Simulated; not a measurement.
Reactions of Cl3H3HfOSi (`[SiH3][O][Hf]([Cl])([Cl])[Cl]`).

Computed with an electronic-structure code on PBE0-D4/def2-TZVP structures; ΔE is electronic, products minus reactants. CCSD(T)/CBS is the MP2 limit (def2-TZVPP, def2-QZVPP) plus CCSD(T) − MP2 in def2-TZVPP, frozen cores. This one scheme is used for every species. Double bonds are as drawn, so ΔE can hold a change between cis and trans. DFT in def2-TZVPP. Elements past krypton have def2 core potentials. For As, Hf, Se outer-core shells are correlated without core-valence functions, which leaves a few kJ/mol of doubt a bond. Scalar relativity is left out up to krypton. Each species was taken in one conformer, which may not be the lowest. Close contacts that the SMILES don't draw, and that count in the energies: H···Hf 2.67 Å in `CC[Se][Hf]([Cl])([Cl])[Cl]`.

```json
{"reaction": "`[SiH3][O][Hf]([Cl])([Cl])[Cl]` + `C[SiH2]BO` → `C[SiH2]BO[SiH3]` + `[OH][Hf]([Cl])([Cl])[Cl]`", "CCSD(T)/CBS(def2) (kcal/mol)": "7.7"}
{"reaction": "`[SiH3][O][Hf]([Cl])([Cl])[Cl]` + `C/C=N\\[SiH3]` → `C/C([SiH3])=N\\[SiH3]` + `[OH][Hf]([Cl])([Cl])[Cl]`", "CCSD(T)/CBS(def2) (kcal/mol)": "30.7"}
{"reaction": "`[SiH3][O][Hf]([Cl])([Cl])[Cl]` + `O[AsH2]` → `[SiH3]O[AsH2]` + `[OH][Hf]([Cl])([Cl])[Cl]`", "CCSD(T)/CBS(def2) (kcal/mol)": "?"}
{"reaction": "`[SiH3][O][Hf]([Cl])([Cl])[Cl]` + `CC[SeH]` → `CC[Se][Hf]([Cl])([Cl])[Cl]` + `O[SiH3]`", "CCSD(T)/CBS(def2) (kcal/mol)": "14.8"}
{"reaction": "`[SiH3][O][Hf]([Cl])([Cl])[Cl]` + `OBCl` → `[SiH3]OBCl` + `[OH][Hf]([Cl])([Cl])[Cl]`", "CCSD(T)/CBS(def2) (kcal/mol)": "6.4"}
{"reaction": "`[SiH3][O][Hf]([Cl])([Cl])[Cl]` + `[OH][Al]([SH])[Cl]` → `[SiH3][O][Al]([SH])[Cl]` + `[OH][Hf]([Cl])([Cl])[Cl]`", "CCSD(T)/CBS(def2) (kcal/mol)": "1.0"}
{"reaction": "`[SiH3][O][Hf]([Cl])([Cl])[Cl]` + HCl → `[SiH3]Cl` + `[OH][Hf]([Cl])([Cl])[Cl]`", "CCSD(T)/CBS(def2) (kcal/mol)": "4.6"}
{"reaction": "`[SiH3][O][Hf]([Cl])([Cl])[Cl]` + `CC(C)N` → `CC(C)[NH][Hf]([Cl])([Cl])[Cl]` + `O[SiH3]`", "CCSD(T)/CBS(def2) (kcal/mol)": "?"}
```

(1) Fill in the missing values. (Estimate.)

Largest T1 diagnostic: 0.014, for `[OH][Hf]([Cl])([Cl])[Cl]`.

Results:

(1) Computed: `[SiH3][O][Hf]([Cl])([Cl])[Cl]` + `O[AsH2]` → `[SiH3]O[AsH2]` + `[OH][Hf]([Cl])([Cl])[Cl]`: +4.6 kcal/mol; `[SiH3][O][Hf]([Cl])([Cl])[Cl]` + `CC(C)N` → `CC(C)[NH][Hf]([Cl])([Cl])[Cl]` + `O[SiH3]`: +19.3 kcal/mol.

Wall times of runs on species here (2 to 16 atoms): PBE0-D4/def2-TZVPP single point (19 runs), 0.2 to 10 s each on 2 to 5 threads, plus one NVIDIA H100 GPU for 3 of the runs; CCSD(T)/def2-QZVPP single point (4 runs), 0.95 s to 4.8 min each on 2 threads, plus one NVIDIA H100 GPU for one of the runs; PBE0-D4/def2-TZVP relaxation (19 runs), 0.65 s to 2.3 min each on 2 to 5 threads, plus one NVIDIA H100 GPU for 3 of the runs; PBE0-D4/def2-TZVP vibrational analysis (17 runs), 1.5 s to 3.8 min each on 2 to 5 threads, plus one NVIDIA H100 GPU for 3 of the runs. They ran on various AMD EPYC, Arm Neoverse and Intel Xeon processors (where recorded). Some hosts and some GPUs were shared with other jobs. The program was a development build.
